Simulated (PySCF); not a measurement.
Ionisation energy of U⁷⁹⁺ by level of theory

U⁷⁹⁺ [Ne] 3s2 3p1 (2P) → U⁸⁰⁺ [Ne] 3s2 (1S), as a difference of total energies. Computed with PySCF 2.14 in an uncontracted even-tempered set (16 s from 27 bohr⁻², ratio 2.5; 10 p from 36 bohr⁻², ratio 2.5; 4 d from 130 bohr⁻², ratio 2.7; 4 f from 200 bohr⁻², ratio 2.7), with the non-relativistic Hamiltonian (point nucleus). Correlated levels: outer shells: 1s2 frozen; virtual orbitals above 40 to 60 times the deepest correlated orbital energy dropped. The calculations carry no spin-orbit coupling.

```csv
method,ionisation energy (eV)
UHF,10246.0
MP2 (outer shells),10245.7
SCS-MP2 (outer shells),10245.3
CCSD (outer shells),10245.0
CCSD(T) (outer shells),10245.0
```

A first-order spin-orbit estimate (lowest level to lowest level, LS coupling) adds 362.7 eV.

The gap to the reference is mostly relativistic.

First order in ζ underestimates the shift of j = l − 1/2 levels at high Z.

For comparison: 11600 ± 140 eV (theoretical estimate listed by NIST; NIST Atomic Spectra Database, ionization energies).
